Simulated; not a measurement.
Question: The mean radii <r> (bohr) of the occupied orbitals of an atom or ion are listed with their occupations. Calculated with a radial shooting solver on a logarithmic mesh with Libxc functionals: Dirac Kohn-Sham, BLYP, spin-unpolarised, spherical densities, finite nucleus; Fermi nuclear charge, rms radius of each element as measured or else 0.836 A^(1/3) + 0.57 fm.

| orbital | occ. | <r> |
|---|---|---|
| 1s1/2 | 2 | 0.009154 |
| 2s1/2 | 2 | 0.03748 |
| 2p1/2 | 2 | 0.02864 |
| 2p3/2 | 4 | 0.04280 |
| 3s1/2 | 2 | 0.1000 |
| 3p1/2 | 2 | 0.09190 |
| 3p3/2 | 4 | 0.1171 |
| 3d3/2 | 4 | 0.09961 |
| 3d5/2 | 6 | 0.1063 |
| 4s1/2 | 2 | 0.2147 |
| 4p1/2 | 2 | 0.2095 |
| 4p3/2 | 4 | 0.2551 |
| 4d3/2 | 4 | 0.2460 |
| 4d5/2 | 6 | 0.2577 |
| 4f5/2 | 6 | 0.2366 |
| 4f7/2 | 8 | 0.2420 |
| 5s1/2 | 2 | 0.4216 |
| 5p1/2 | 2 | 0.4260 |
| 5p3/2 | 4 | 0.5123 |
| 5d3/2 | 4 | 0.5356 |
| 5d5/2 | 6 | 0.5596 |
| 6s1/2 | 2 | 0.8159 |
| 6p1/2 | 1 | 0.8493 |
| 5f5/2 | 6 | 0.6168 |
| 5f7/2 | 8 | 0.6294 |
| 6p3/2 | 4 | 1.005 |

Name the element and its charge.

Answer: Z = 116, livermorium, charge +17: Lv17+ in [Hg] 5f14 6p(1/2: 1, 3/2: 4). The 1s radius gives Z: for a bare nucleus <r> = (2 gamma + 1)/(2Z) with gamma = sqrt(1 - (Z/c)^2), 0.0089 bohr for Z = 116, and screening makes it slightly larger (0.009154 here). The occupations add up to 99, and the charge is Z minus that.

Timing: the run behind this took 0.17 s on one thread (processor not recorded).
